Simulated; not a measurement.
Reactions of H6NOPSi (`OPN[SiH3]`).

Gas-phase electronic energies from the program, PBE0-D4/def2-TZVP geometries. CCSD(T)/CBS adds triple-zeta CCSD(T) − MP2 to the extrapolated MP2 energy (def2 sets, frozen cores). This one scheme is used for every species. DFT in def2-TZVPP. B3LYP here is the variant with VWN-RPA as its local correlation; programs differ in this. Elements past krypton have def2 core potentials. For Ga, Sb, Se, Zr outer-core shells are correlated without core-valence functions, which leaves a few kJ/mol of doubt a bond. Scalar relativity is left out up to krypton. One conformer a species, not always the lowest. Close contacts that the SMILES don't draw, and that count in the energies: Ga···O 2.19 Å in `OP[SiH2][GaH2]`.

```csv
reaction,B3LYP-D4 (kJ/mol),ωB97M-V (kJ/mol),HF/CBS(def2) (kJ/mol),ωB97X-V (kJ/mol)
`OPN[SiH3]` + `Cl[SiH2][SbH2]` → `O[PH][SbH2]` + `[SiH3]N[SiH2]Cl`,-46,-41,-45,-38
`OPN[SiH3]` + `FC(F)[SiH2][SiH3]` → `OP[SiH2][SiH3]` + `FC(F)N[SiH3]`,4,6,5,2
`OPN[SiH3]` + `SC[SiH2][SeH]` → `OP[SiH2][SeH]` + `[SiH3]NCS`,76,88,86,81
`OPN[SiH3]` + `[SH][Zr]([Cl])([Cl])[Cl]` → `[SiH3]NPS` + `[OH][Zr]([Cl])([Cl])[Cl]`,-54,-53,-48,-55
`OPN[SiH3]` + `[SiH3][SiH2][GaH2]` → `OP[SiH2][GaH2]` + `[SiH3]N[SiH3]`,-57,-63,-52,-58
`OPN[SiH3]` + `O[SiH2][SiH2][SiH2]Cl` → `O[SiH2]PO` + `[SiH3]N[SiH2][SiH2]Cl`,-36,-37,-34,-34
`OPN[SiH3]` + `[SiH3][SeH]` → `OP[SiH2][SeH]` + `N[SiH3]`,14,20,30,18
`OPN[SiH3]` + `C[CH2][Al]([NH2])[F]` → `[NH2][Al]([F])[PH]O` + `CCN[SiH3]`,61,69,64,62
`OPN[SiH3]` + `CC(N)O` → `OPO` + `CC(N)N[SiH3]`,-11,-11,-9,-10
`OPN[SiH3]` + silanol → `O[SiH2]PO` + `N[SiH3]`,16,19,31,17
```

(1) Give the CCSD(T)/CBS values in the same order. (Best estimate.)

Largest T1 diagnostic: 0.016, for `[SH][Zr]([Cl])([Cl])[Cl]`.

Answers

(1) Computed: -42, 5, 85, -49, -62, -35, 16, 66, -11, 18 kJ/mol.

Wall times of runs on species here (6 to 15 atoms): PBE0-D4/def2-TZVPP single point (28 runs), 0.6 to 13 s each on 2 to 4 threads; PBE0-D4/def2-TZVP vibrational analysis (22 runs), 15 s to 5.1 min each on 2 to 4 threads, plus one NVIDIA H100 GPU for one of the runs. They ran on various AMD EPYC, Arm Neoverse and Intel Xeon processors (where recorded). Some hosts and some GPUs were shared, and the program was a development build.
